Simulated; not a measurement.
Consider the cleavage of the Zn–B bond: `O[SiH2][BH][ZnH]` + `N=CO` → `O/C=[N]/[ZnH]` + `B[SiH2]O`.

Isolated molecules relaxed with PBE0-D4/def2-TZVP; ΔE leaves out vibrations. CBS: MP2 limit from def2 TZ/QZ plus the TZ coupled-cluster correction, frozen cores. This one scheme is used for every species. DFT in def2-TZVPP. B3LYP here is the variant with VWN-RPA as its local correlation; programs differ in this. Scalar relativity is left out up to krypton. One conformer a species, not always the lowest.

`O[SiH2][BH][ZnH]`:

```xyz
9

O     1.224    0.519   -1.132
Si   -0.406    0.220   -1.023
B    -0.830   -0.371    0.832
Zn    0.649   -0.532    2.279
H     1.563    0.813   -1.979
H    -1.180    1.454   -1.374
H    -0.804   -0.828   -2.016
H    -1.982   -0.624    1.057
H     1.765   -0.650    3.356
```

`N=CO`:

Z-matrix (Å, degrees):
```
C
O 1 1.336
N 1 1.258 2 122.1
H 1 1.092 2 110.5 3 -180.0
H 2 0.968 1 106.6 3 -0.0
H 3 1.014 1 111.3 2 180.0
```

`O/C=[N]/[ZnH]`:

```xyz
7

O    -0.297    0.456   -2.000
C    -0.437    0.344   -0.663
N     0.393   -0.234    0.069
Zn    0.485   -0.543    1.857
H     0.537    0.012   -2.216
H    -1.374    0.837   -0.376
H     0.692   -0.872    3.329
```

`B[SiH2]O`:

Z-matrix (Å, degrees):
```
Si
O 1 1.655
B 1 2.005 2 116.3
H 1 1.500 2 111.2 3 -120.2
H 1 1.486 2 105.1 3 123.8
H 2 0.958 1 117.3 3 44.7
H 3 1.197 1 119.0 2 169.2
H 3 1.197 1 124.0 2 -13.6
```

(1) Is it downhill or uphill in electronic energy at CCSD(T)/CBS, and by how much? (An estimate is asked.)

(2) What do these levels give: B3LYP-D4, ωB97X-V, ωB97M-V, B2PLYP, PBE, B3LYP, CCSD/def2-TZVPP, HF/def2-QZVPP, MP2/def2-QZVPP, HF/CBS(def2), MP2/CBS(def2), CCSD/CBS(def2)? (Estimate.)

Largest T1 diagnostic among the species: 0.017.

Results:

(1) The calculation gave: Downhill: ΔE = -32.1 kJ/mol.

(2) The program gave: B3LYP-D4 -32.4, ωB97X-V -32.1, ωB97M-V -28.7, B2PLYP -38.9, PBE -25.9, B3LYP -34.1, CCSD/def2-TZVPP -32.4, HF/def2-QZVPP -40.3, MP2/def2-QZVPP -43.5, HF/CBS(def2) -40.5, MP2/CBS(def2) -42.5, CCSD/CBS(def2) -31.5 kJ/mol.

Wall times of runs on species here (6 to 9 atoms): PBE0-D4/def2-TZVPP single point (4 runs), 0.85 to 2.4 s each on 2 to 4 threads; B97M-V/def2-TZVPP single point (3 runs), 3.3 to 6.5 s each on 2 threads; wB97M-V/def2-TZVPP single point (4 runs), 3.4 to 9.5 s each on 2 to 4 threads; MP2/def2-QZVPP single point, 10 s on 2 threads; PBE0-D4/def2-TZVP relaxation (4 runs), 8 to 44 s each on 2 to 4 threads; CCSD(T)/def2-QZVPP single point, 9.2 min on 2 threads. They ran on Arm Neoverse V2 or Intel Xeon 6975P-C. The hosts were shared with other jobs. The program was a development build.
